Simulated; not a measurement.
CH₁₀N₂Si₃, SMILES N[Si@H]1[SiH2][Si@H](N1)C.

Coordinates come from a PBE0-D3(BJ)/def2-SVP optimisation. The structure was generated by enumeration; whether it is a known compound was not checked. Other conformers were not sampled.

Two levels are set side by side: PBE/def2-SVPD and PBE0/def2-SVPD. Energy differences of separate SCF runs at the same geometry; the states with an electron removed or added have multiplicity 2 and 2. Differences are taken from unrounded values.

| quantity | PBE0 | PBE | PBE minus PBE0 |
|---|---|---|---|
| vertical ionisation energy (eV) | 8.25 | 7.95 | -0.29 |
| vertical singlet–triplet gap (eV) | 4.68 | 4.36 | -0.33 |
